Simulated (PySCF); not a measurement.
Method: PySCF with B3LYP-D3(BJ)/def2-TZVP // r2SCAN-D4/def2-SVP. Isolated molecules, 0 K electronic values unless said otherwise. One relaxed conformer stands for a flexible species; it need not be the lowest. B3LYP has the VWN-RPA correlation part, as in Gaussian. 

Reference species: [Zr(Cl)3(OCH3)] (neutral, multiplicity 1).

```yaml
coordination_number: 4
mean_distance_from_the_central_atom_to_its_bonded_neighbours: 2.236 Å
charge on the central atom (Mulliken): 1.44 e
HOMO–LUMO gap: 6.77 eV
```

Changed species: [Zr(Cl)4] (0 of 4 Cl replaced by OCH3; the reference has 1 of 4 Cl replaced by OCH3).

### Question
What does the change do to the coordination number, mean distance from the central atom to its bonded neighbours, charge on the central atom (Mulliken) and HOMO–LUMO gap?

### Answer
the coordination number stays essentially unchanged; the mean distance from the central atom to its bonded neighbours rises by 0.094 Å, to 2.330 Å; the charge on the central atom (Mulliken) decreases by 0.12 e, to 1.32 e; the HOMO–LUMO gap drops by 0.29 eV, to 6.48 eV.
